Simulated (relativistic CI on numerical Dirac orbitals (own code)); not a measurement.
Energy levels of Og²⁴⁺

Calculated at this level of theory: Dirac-Coulomb-Breit CI, orbitals from a KLI potential per configuration, model QED, unscaled Slater integrals (own radial code, finite nucleus).

CI space (outside the closed core [Xe] 4f14 5d10 6p6): 5f8.6s2, 5f10, 5f9.6s, 5f9.7s, 5f7.6s2.7s, 5f6.6s2.7s2, 5f8.7s2. Levels of other configurations are missing.

The lowest level is 5f8.6s2 5G_6, with 31 % of that term; Hund's rules for 5f8.6s2 give 7F with J = 6, of which the calculation keeps J, while another term leads.

| No. | Configuration | Term | J | E (cm⁻¹) | % | Next component (%) | Lifetime (s) |
| --- | --- | --- | --- | --- | --- | --- | --- |
| 1 | 5f8.6s2 | 5G | 6 | 0.0 | 31 | 23 3H |  |
| 2 | 5f8.6s2 | 3F | 4 | 6521.7 | 26 | 22 5D | 6.93e+04 |
| 3 | 5f8.6s2 | 3P | 2 | 27849.4 | 25 | 19 3D | 6.89e+01 |
| 4 | 5f8.6s2 | 3P | 0 | 56577.4 | 42 | 29 5D | 7.53e+00 |
| 5 | 5f8.6s2 | 7F | 5 | 65895.9 | 40 | 28 5G | 9.91e-05 |
| 6 | 5f8.6s2 | 7F | 6 | 70383.0 | 34 | 20 3K | 7.69e-05 |
| 7 | 5f8.6s2 | 7F | 3 | 72841.0 | 28 | 24 5D | 7.87e-05 |
| 8 | 5f8.6s2 | 5D | 1 | 85368.1 | 38 | 29 7F | 9.71e-05 |
| 9 | 5f8.6s2 | 5D | 4 | 85397.8 | 27 | 23 3H | 8.23e-05 |
| 10 | 5f8.6s2 | 3M | 10 | 92143.6 | 40 | 31 5L |  |
| 11 | 5f8.6s2 | 3I | 7 | 92504.7 | 27 | 22 3K | 1.88e-04 |
| 12 | 5f8.6s2 | 3G | 5 | 101290.5 | 20 | 16 3H | 1.26e-04 |
| 13 | 5f8.6s2 | 3K | 8 | 101291.3 | 34 | 20 5I | 1.17e-01 |
| 14 | 5f8.6s2 | 3L | 9 | 105876.4 | 29 | 25 5K | 4.25e-02 |
| 15 | 5f8.6s2 | 3F | 3 | 106945.1 | 19 | 19 3G | 1.67e-04 |
| 16 | 5f8.6s2 | 3H | 5 | 108034.9 | 24 | 23 3G | 9.90e-05 |
| 17 | 5f8.6s2 | 3H | 6 | 108724.0 | 30 | 19 3I | 2.55e-03 |
| 18 | 5f8.6s2 | 3F | 2 | 113087.5 | 39 | 25 5G | 1.83e-04 |
| 19 | 5f8.6s2 | 3I | 7 | 115702.9 | 30 | 21 3K | 1.69e-03 |
| 20 | 5f8.6s2 | 3P | 2 | 122196.7 | 22 | 22 5P | 3.59e-04 |
| 21 | 5f8.6s2 | 3F | 4 | 125156.4 | 21 | 20 5G | 3.79e-04 |
| 22 | 5f8.6s2 | 5D | 3 | 125185.1 | 28 | 18 3F | 2.24e-04 |
| 23 | 5f8.6s2 | 3H | 6 | 128909.5 | 23 | 23 5H | 7.10e-04 |
| 24 | 5f8.6s2 | 3H | 4 | 130260.5 | 34 | 22 1G | 1.53e-03 |
| 25 | 5f8.6s2 | 3F | 2 | 131292.3 | 26 | 14 3D | 1.11e-04 |
| 26 | 5f8.6s2 | 3K | 8 | 132946.0 | 35 | 20 3L | 6.23e-03 |
| 27 | 5f8.6s2 | 3H | 5 | 138410.9 | 24 | 20 3I | 3.87e-04 |
| 28 | 5f8.6s2 | 3P | 0 | 141152.1 | 44 | 33 5D | 1.92e-04 |
| 29 | 5f8.6s2 | 3P | 1 | 142839.1 | 27 | 27 3D | 1.07e-04 |
| 30 | 5f8.6s2 | 7F | 4 | 143908.6 | 42 | 18 5D | 4.13e-05 |

Energies count from the lowest computed level; lifetimes are radiative, by E1, M1, E2, M2 decay to levels of this space only; some are left blank where a channel outside the calculation adds to the decay or the decay crosses a small, uncertain gap.

The mean weight of the leading LS term, summed over parents, in these 30 levels is 30 %, and that of the leading jj configuration (from the same eigenvectors) 87 %, so jj coupling describes them better and the LS labels are nominal.

At this charge energies of transitions that change n are usually good to better than 1 %, and those within a shell (Δn = 0) to a few per cent. Terms inside the open d or f shell come out 10 to 20 % too wide with unscaled integrals.

LS names give the leading component of a level, which can be under half, so a name can repeat, a term be missing and a line seem to break the LS rules.

Timing: the run behind this took 1.6 s of wall time on one thread (processor not recorded).
